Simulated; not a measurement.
Br, 35 electrons, occupied as [Ar] 3d10 4s2 4p5. All-electron calculation, Dirac Kohn-Sham, PBE, spin-unpolarised, spherical densities, point nucleus; open shells are shared between the two j in proportion to 2j + 1; speed of light set to 102.777 atomic units (0.75 times the physical value, a model run). Program: a radial shooting solver on a logarithmic mesh with Libxc functionals.

Radial electron density D(r) = 4 pi r^2 rho(r):

r (bohr),D(r) (e/bohr)
0.002158,2.102
0.002832,3.344
0.003718,5.241
0.004841,7.958
0.006354,11.94
0.00834,17.33
0.01095,24.09
0.01437,31.69
0.01886,38.81
0.02476,43.47
0.03249,43.92
0.04231,40.52
0.05554,36.56
0.0729,37.56
0.09569,45.05
0.1256,51.69
0.1649,47.44
0.2164,34.48
0.284,27.89
0.3698,32.50
0.4855,34.52
0.6372,24.70
0.8364,12.20
1.098,6.163
1.441,4.872
1.891,3.793
2.483,2.078
3.233,0.7867
4.243,0.1913
5.57,0.02823
7.311,0.002118

D(r) has 3 maxima, at r = 0.0291, 0.132, 0.448 bohr, and minima at 0.0616, 0.282 bohr, inside which lie 2.10, 10.97 electrons.

Timing: the calculation behind this took 0.12 s on one thread (processor not recorded).
